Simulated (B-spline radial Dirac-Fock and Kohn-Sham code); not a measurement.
# Two-hole binding energies of Pa⁺

System: the Pa⁺ ion, [Rn] 6d2 7s2 (an excited configuration).

These are calculated numbers from a B-spline atomic structure program; the model is Dirac-Fock energy differences between relaxed states, corrected for Breit and QED terms. U is the two-hole binding energy less the two single-hole energies, the effective repulsion of the holes after relaxation. Each two-hole energy is an average over J within one jj subconfiguration.

```csv
holes,E(a) (eV),E(b) (eV),E(ab) (eV),U (eV)
1s⁻¹ 2p1/2⁻¹,112616.9,20337.1,133563.6,609.6
1s⁻¹ 3p3/2⁻¹,112616.9,4205.7,116967.8,145.2
1s⁻¹ 3d5/2⁻¹,112616.9,3468.2,116216.9,131.7
2s⁻¹ 3p1/2⁻¹,21138.4,5036.1,26311.6,137.2
2s⁻¹ 3p3/2⁻¹,21138.4,4205.7,25463.8,119.7
2p3/2⁻¹ 3s⁻¹,16754.7,5397.3,22277.2,125.2
3p3/2⁻²,4205.7,4205.7,8496.5,85.0
3d3/2⁻¹ 3d5/2⁻¹,3635.3,3468.2,7205.2,101.7
4d3/2⁻¹ 4d5/2⁻¹,776.5,736.5,?,?
4d5/2⁻²,736.5,736.5,1510.8,37.8
4f5/2⁻²,392.3,392.3,823.6,38.9
5p1/2⁻²,272.2,272.2,567.3,22.9
5d3/2⁻¹ 5d5/2⁻¹,123.1,115.6,256.7,18.0
5d5/2⁻²,115.6,115.6,248.7,17.6
```

Q: Give the missing two-hole energy and U.

A: E(ab) = 1551.7 eV and U = 38.6 eV.
